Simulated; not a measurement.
System: C$_{2}$H$_{8}$NSi, net charge -1, singlet state. It need not be the lowest isomer of its formula. Whether it binds its extra electron was not tested at this geometry. 
Geometry from a B3LYP-D3(BJ)/def2-TZVP optimisation:
SMILES: CN(C)[SiH2-]
```xyz
12

Si    -0.5091    -0.9657    -0.9225
N     -0.1291     0.3681     0.3349
C      0.6015     1.4806    -0.2097
H      0.0725     1.8870    -1.0764
H      0.7041     2.2894     0.5330
H      1.6314     1.2247    -0.5479
C      0.5114    -0.1274     1.5232
H      0.6133     0.6683     2.2800
H     -0.0855    -0.9322     1.9618
H      1.5327    -0.5370     1.3506
H     -1.5136    -0.1171    -1.7363
H     -1.6000    -1.6595    -0.0741
```
Charge -1, spin multiplicity 1.

Basis-set convergence of Hartree-Fock and CCSD correlation energies (hartree) with the program. Valence correlation only, unless marked. No spin-orbit coupling. Non-relativistic.

```
basis            functions       E(HF)  E(corr, CCSD)
---------------  ---------  ----------  -------------
aug-cc-pV(D+d)Z        173  -423.74907       -0.67057
aug-cc-pV(T+d)Z        377         [?]            [?]
```

### Question
Complete the blanks.

### Answer

- aug-cc-pV(T+d)Z, E(HF): -423.79458
- aug-cc-pV(T+d)Z, E(corr, CCSD): -0.77586
